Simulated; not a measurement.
Total energies of HgBr2 from the program at PBE-D4/def2-TZVP, gas phase (1 Eh = 27.2114 eV = 2625.5 kJ/mol). The reference geometry is relaxed at PBE-D4/def2-TZVP.

```json
{"state": "charge 0 singlet", "geometry": "reference", "energy (Eh)": "-5301.15225"}
{"state": "charge 1 doublet", "geometry": "reference", "energy (Eh)": "-5300.78581"}
{"state": "charge 1 doublet", "geometry": "reference", "energy (Eh)": "-5300.78581"}
{"state": "free Hg atom (singlet)", "geometry": "–", "energy (Eh)": "-153.55657"}
{"state": "free Br atom (doublet)", "geometry": "–", "energy (Eh)": "-2573.72072"}
```

In the def2 sets Hg takes a core potential; there is no spin–orbit coupling.

(1) Work out the vertical ionisation energy to the doublet.

(2) How much does the charge 1 doublet relax, and what is the adiabatic ionisation energy?

(3) What is the binding energy per atom against free atoms?

(1) E(charge 1 doublet) − E(charge 0 singlet) = -5300.78581 − (-5301.15225) = 0.36644 Eh = 9.97 eV. For comparison, −ε of the highest occupied level is 7.15 eV at this level, 2.82 eV less.

(2) Relaxation: -5300.78581 − (-5300.78581) = 0.00000 Eh = 0.00 eV. Adiabatic ionisation energy: 0.36644 Eh = 9.97 eV, without zero-point energy. 

(3) Atoms: 1 × (-153.55657) + 2 × (-2573.72072) = -5300.99801 Eh. Binding: -5300.99801 − (-5301.15225) = 0.15424 Eh = 4.20 eV, or 1.40 eV for each of 3 atoms (no zero-point energy, no counterpoise term).

At PBE-D4/def2-TZVP the gap within one spin of the charge 1 doublet nearly closes, so an electron or hole may be smeared out by delocalisation error. At PBE-D4/def2-TZVP the gap within one spin of the relaxed charge 1 doublet nearly closes, so an electron or hole may be smeared out by delocalisation error.

Time and hardware: 3 timed runs behind this (PBE-D4/def2-TZVP single point; inputs of 3 atoms) needed 2.4 to 22 s of wall time each, on 2 threads of Arm Neoverse V2. Launch command: `dft run in.yaml --threads 2 --pin off --events-out ev --progress --plain --max-ram 4352MiB`. The hosts were shared, and the program was a development build.
